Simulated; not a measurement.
HBe, charge +1, singlet, geometry from GFN2-xTB (such geometries of metal compounds can be far from the true shape) (a state made from the parent by changing its charge); BLYP/cc-pVTZ.

A correct input:

The program was given this input:
Input:
```yaml
crystal:
  periodic: [false, false, false]
  atoms:
    - {symbol: Be, position_ang: [-0.00000000, -0.00000000, -0.27954677]}
    - {symbol: H, position_ang: [0.00000000, 0.00000000, 1.11818707]}
basis:
  gaussian:
    orbitals: cc-pVTZ
hamiltonian:
  xc: blyp
total_charge: 1
```

It converges to -14.93990 Eh.

Edit:
```diff
   atoms:
-    - {symbol: Be, position_ang: [-0.00000000, -0.00000000, -0.27954677]}
+    - {symbol: Be, position_ang: [0.00000000, 0.00000000, 0.69886692]}
```

Q: Predict the outcome of the edited job.

A: Two atoms were placed far too close. The run ends without an error, but with the wrong result: -13.52736 Eh against -14.93990 Eh for the correct input (886.4 kcal/mol).

Edit:
Input:
```diff
   gaussian:
-    orbitals: cc-pVTZ
+    orbital: cc-pVTZ
 hamiltonian:
```

Q: What happens when this is run?

A: A key is misspelt. The program stops before any SCF cycle: `Error: YAML parse error: error: line 8 column 5: unknown field 'orbital', expected one of orbitals, fitting, final_grid, nuclear_model, ghost_atoms, point_charges, symmetry_tolerance_ang, pivot_positions_ang, initial_orbitals, maximum_overlap, occupation`.

Edit:
```diff
 total_charge: 1
+magnetization: {spin_polarized: true, initial_magnetization: 2}
```

Q: What does the program do after this edit?

A: 2 unpaired electrons were typed, another state of the same parity. The run ends without an error, but with the wrong result: -14.79441 Eh against -14.93990 Eh for the correct input (91.3 kcal/mol). Signs: <S^2> 2.00 in place of 0.00.

Edit:
```diff
 total_charge: 1
+magnetization: {spin_polarized: true, initial_magnetization: 1}
```

Q: What happens when this is run?

A: initial_magnetization was given the multiplicity, not the unpaired electrons. The program stops before any SCF cycle: `Error: a molecule whose nuclei and cores have a total charge of 5 cannot have a net charge of 1 together with 1 unpaired electrons`.
